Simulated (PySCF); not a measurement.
Series: germanium hydride cages (EH)n. Gas-phase values, no solvent. Each species was relaxed from one start; no search for lower structures was made at this level. Strings in code marks are SMILES.

Calculation: ωB97X-D3(BJ)/def2-SVP // PBE-D3(BJ)/def2-SVP (PySCF 2.14.0). All candidates: neutral, multiplicity 1. 

```yaml
dipole_moment: 0.01 D
HOMO: -8.48 eV
HOMO–LUMO gap: 8.73 eV
```

Q: Which member has these values?
A. [3]prismane cage Ge6H6 `[GeH]12[GeH]3[GeH]1[GeH]1[GeH]2[GeH]31`
B. [5]prismane cage Ge10H10 `[GeH]12[GeH]3[GeH]4[GeH]1[GeH]1[GeH]2[GeH]2[GeH]3[GeH]4[GeH]12`
C. [4]prismane cage Ge8H8 `[GeH]12[GeH]3[GeH]4[GeH]1[GeH]1[GeH]2[GeH]3[GeH]41`

A: B, [5]prismane cage Ge10H10 `[GeH]12[GeH]3[GeH]4[GeH]1[GeH]1[GeH]2[GeH]2[GeH]3[GeH]4[GeH]12`. The others give [4]prismane cage Ge8H8 `[GeH]12[GeH]3[GeH]4[GeH]1[GeH]1[GeH]2[GeH]3[GeH]41`: 0.00 D, -8.06 eV, 8.47 eV; [3]prismane cage Ge6H6 `[GeH]12[GeH]3[GeH]1[GeH]1[GeH]2[GeH]31`: 0.00 D, -7.98 eV, 8.68 eV
